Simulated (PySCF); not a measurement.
Run record: geometry optimisation, `C#C[SiH](C#C)N=C`.

Method: PBE0-D3(BJ)/def2-SVP geometry optimisation, gas phase (PySCF 2.14.0). Start geometry: GFN2-xTB. The command runs a driver script over a list of jobs; the input below is this job's line of settings and its coordinates in Å.

Command:
```bash
OMP_NUM_THREADS=1 python probes_run.py task.json out
```

Input:
```
{"job": {"xc": "PBE0", "basis": "def2-SVP", "d3": "d3bj", "grid": 1, "shake": 0.01, "kind": "geom"}, "charge": 0, "multiplicity": 1}
C     -0.757060     2.528210     0.992810
C     -0.609440     1.557740     0.329150
Si    -0.257970     0.032880    -0.670380
C     -1.360590    -1.285320    -0.080760
C     -2.163630    -2.142680     0.279090
N      1.328920    -0.658330    -0.468680
C      2.345070    -0.380690     0.214400
H     -0.934120     3.424940     1.557060
H     -0.347300     0.314060    -2.076120
H     -2.831810    -2.884800     0.621550
H      3.211600    -1.011590     0.156470
H      2.416000     0.477310     0.901110
```

Output:
```
step   0  E = -536.94968680  max force = 0.065335
step   1  E = -536.95622185  max force = 0.003632
step   2  E = -536.95642512  max force = 0.008279
step   3  E = -536.95681531  max force = 0.004288
step   4  E = -536.95690697  max force = 0.002359
step   5  E = -536.95693434  max force = 0.001279
step   6  E = -536.95694065  max force = 0.000279
optimisation converged
```

Energies in Eh; «max force» is the largest Cartesian gradient component in Eh/bohr.

Question: How much energy does the optimisation release, in eV?

Answer: E(step 0) − E(last step) = 0.007254 Eh, which is 0.197 eV.

Main results: final energy -536.95694 Eh after 6 steps; dipole 1.82 D.

Question: Where do the atoms end?

Answer: 0.194 Å rms from the input after alignment:
```
atom  x, y, z in Å
C1    -0.5588    2.4577    1.0052
C2    -0.4743    1.4539    0.3212
Si3   -0.2418   -0.0710   -0.6800
C4    -1.4425   -1.3320   -0.1197
C5    -2.2489   -2.1596    0.2598
N6     1.3692   -0.7285   -0.5002
C7     2.2763   -0.2510    0.2362
H8    -0.6464    3.3456    1.6066
H9    -0.4577    0.2339   -2.1170
H10   -2.9618   -2.8932    0.5929
H11    3.2682   -0.7382    0.2821
H12    2.1586    0.6546    0.8689
```

Question: How long does this job take on one thread of an Arm Neoverse V1, shared host with 32 logical CPUs at a one-minute load of 27? And the peak memory of the process?

Answer: About 48 s, with 0.52 GiB resident at the peak, the Python interpreter and its libraries included.
Labels such as C1 count atoms from 1, the log's own numbers from 0.
